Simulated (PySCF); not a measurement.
Si(H)(Cl)(Me)2 (C₂H₇ClSi), SMILES C[SiH](Cl)C.

The structure is a stationary point at B3LYP-D3(BJ)/def2-SVP.

Two levels are set side by side: PBE/def2-TZVP (PySCF) and PBE0/def2-TZVP (PySCF). Same geometry, gas phase. Differences are taken from unrounded values.

```
quantity                      PBE0
---------------------------  -----
orbital gap (eV)              9.36
highest occupied level (eV)  -8.51
lowest empty level (eV)       0.86
dipole moment (D)             2.16
mean polarisability (bohr³)   61.9
```

**Question.** What does PBE give, and how far is it from PBE0? (Estimate from the structure and the level; the computed values follow.)

**Answer.** 
```json
[
 {"quantity": "orbital gap (eV)", "PBE": "7.09", "PBE minus PBE0": "-2.27"},
 {"quantity": "highest occupied level (eV)", "PBE": "-7.16", "PBE minus PBE0": "1.35"},
 {"quantity": "lowest empty level (eV)", "PBE": "-0.07", "PBE minus PBE0": "-0.93"},
 {"quantity": "dipole moment (D)", "PBE": "2.09", "PBE minus PBE0": "-0.08"},
 {"quantity": "mean polarisability (bohr³)", "PBE": "64.0", "PBE minus PBE0": "2.1"}
]
```

PBE's occupied levels lie high since its potential decays too fast outside the molecule; exact exchange lowers them and widens the gap. PBE's more diffuse valence density responds more strongly to a field. Differences between two approximate levels are no errors against the true value.

Rough cost on one machine, each run with all the roots and properties that it gave: PBE0 against PBE within a factor of 2.
